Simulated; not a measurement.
CH7AlO2Si (`C[SiH](O)[AlH][OH]`). Charge 0, multiplicity 1.

```xyz
12

C     1.267   -1.327    0.236
Si   -0.496   -0.763   -0.053
O    -1.525   -1.349    1.119
Al   -0.657    1.691   -0.264
O     0.279    2.382   -1.507
H     1.683   -0.915    1.159
H     1.316   -2.418    0.297
H     1.903   -1.001   -0.592
H    -0.979   -1.411   -1.307
H    -1.561   -0.877    1.950
H    -1.526    2.666    0.655
H     0.295    3.320   -1.693
```

**Question.** What are the harmonic wavenumbers in cm⁻¹ at PBE0-D4/def2-TZVP (finite differences of forces, unscaled)? (Estimate.)

**Answer.** Computed: 29, 83, 146, 163, 176, 204, 242, 360, 386, 472, 565, 645, 681, 700, 742, 784, 836, 876, 891, 911, 1268, 1443, 1449, 1872, 2185, 3041, 3127, 3130, 3933, 3949.

**Question.** Is this a minimum?

**Answer.** Yes, all 30 modes are real.

**Question.** Give the ideal-gas thermochemistry at 298.15 K and 1 bar (rigid rotor, harmonic oscillator; point group C1, symmetry number 1).

**Answer.** Zero-point energy 211.1 kJ/mol; H(298) − E = 238.0 kJ/mol; entropy 395.6 J/(mol·K), of which translation 167.0, rotation 116.6, vibration 112.0; G(298) − E = 120.1 kJ/mol. Modes under 100 cm⁻¹ are hindered rotations or soft bends, so the harmonic entropy is rough.

**Question.** And at 400, 500, 600, 800 and 1000 K?

**Answer.** 
| T (K) | H − E (kJ/mol) | S (J/mol/K) | G − E (kJ/mol) |
| --- | --- | --- | --- |
| 400 | 253.4 | 439.8 | 77.5 |
| 500 | 270.5 | 477.8 | 31.6 |
| 600 | 289.0 | 511.6 | -18.0 |
| 800 | 329.4 | 569.6 | -126.3 |
| 1000 | 373.1 | 618.2 | -245.2 |

Wall-clock times of runs on this molecule (12 atoms): PBE0-D4/def2-TZVP relaxation, 43 s; PBE0-D4/def2-TZVP vibrational analysis, 3.3 min. They ran on 4 threads of Arm Neoverse V1. The hosts were shared, so the times are rough. The program was a development build.
